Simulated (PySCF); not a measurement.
# Property card for `[H]/N=C(\COC)CC#C[SiH3]`

Compound: C6H11NOSi.
Atom-mapped SMILES: `[H]/[N:5]=[C:4](\[CH2:3][O:2][CH3:1])[CH2:6][C:7]#[C:8][SiH3:9]` (hydrogens: H10, H11, H12 on C1; H13, H14 on C3; H15 on N5; H16, H17 on C6; H18, H19, H20 on Si9)

Cartesian coordinates in Å at the GFN2-xTB level; atoms count from 1:
```
atom  x, y, z in Å
C1    -3.1521   -0.4126   -0.9993
O2    -2.4806    0.2021    0.0671
C3    -1.1359    0.4983   -0.2209
C4    -0.5084    1.1887    0.9706
N5    -1.0787    1.4362    2.0582
C6     0.9318    1.6000    0.7894
C7     1.7632    0.4594    0.4572
C8     2.4356   -0.5012    0.1788
Si9    3.4717   -1.9723   -0.2272
H10   -2.6718   -1.3575   -1.2824
H11   -3.1839    0.2430   -1.8787
H12   -4.1661   -0.6080   -0.6566
H13   -0.5692   -0.4212   -0.4434
H14   -1.0638    1.1544   -1.1049
H15   -2.0490    1.1299    2.0969
H16    1.2781    2.0555    1.7196
H17    0.9994    2.3397   -0.0154
H18    3.9598   -2.5611    1.0210
H19    2.6284   -2.9271   -0.9540
H20    4.5864   -1.5356   -1.0717
```

Structural features include: imine, alkyne, ether, Si–H bond and C–Si bond.

From GFN2-xTB geometry:

```
Point group of the GFN2-xTB geometry                  : C1
Rotational constants A, B, C of the GFN2-xTB geometry : 2.007, 0.565, 0.467 GHz
```

**PBE0/pcSseg-1 ground state and GIAO shieldings, non-relativistic (PySCF)**

```
Dipole moment                                               : 3.04 D
HOMO energy                                                 : -7.36 eV
LUMO energy                                                 : -0.21 eV
HOMO–LUMO gap                                               : 7.15 eV
Lowest Hirshfeld atomic charge                              : -0.23 e on N5
Highest Hirshfeld atomic charge                             : +0.34 e on Si9
13C chemical shifts (computed TMS as zero) by class         : 174.2 (C4), 115.2 (C7), 82.9 (C8), 76.6 (C3), 60.6 (C1), 32.9 (C6) ppm
1H chemical shifts (computed TMS as zero) by class          : 11.32 (H15), 4.23 (H18/H19/H20), 4.17 (H13/H14), 3.64 (H10/H11/H12), 3.39 (H16/H17) ppm
Isotropic shieldings of nuclei other than C and H, by class : -77 (N5), 324 (O2), 449 (Si9) ppm
Mayer bond orders between heavy atoms                       : C1–O2 0.93, O2–C3 0.92, C3–C4 0.93, C4–N5 2.16, C4–C6 1.00, C6–C7 1.04, C7–C8 2.51, C8–Si9 1.03
```

Monoisotopic mass (most abundant isotopes): 141.0610 u.

The dipole matches unit charges of opposite sign 0.63 Å apart (1 e·Å = 4.8032 D). With B = h/(8π²I), that is 505.379 GHz u Å² over I, the principal moments of inertia are 251.8, 894.3 and 1081.8 u Å² (most abundant isotopes). The rotational constants make it an asymmetric top with κ = (2B − A − C)/(A − C) = -0.87, nearer the prolate limit (−1).

Isolated species at its GFN2-xTB geometry (one conformer only). GFN2-xTB frequencies show an imaginary mode (24i cm⁻¹), so this geometry is no minimum at that level. NMR classes are plain means over equivalent atoms (diastereotopic ones count apart unless rotation or inversion swaps them), as if these changed places fast; in this geometry the members of some classes differ.

Timing: the PBE0/pcSseg-1 NMR shielding run behind this (20 atoms in its input) took 56 s (wall time) on one thread of Arm Neoverse V1, with a peak memory of 0.96 GiB. The host was shared, so the time is rough.
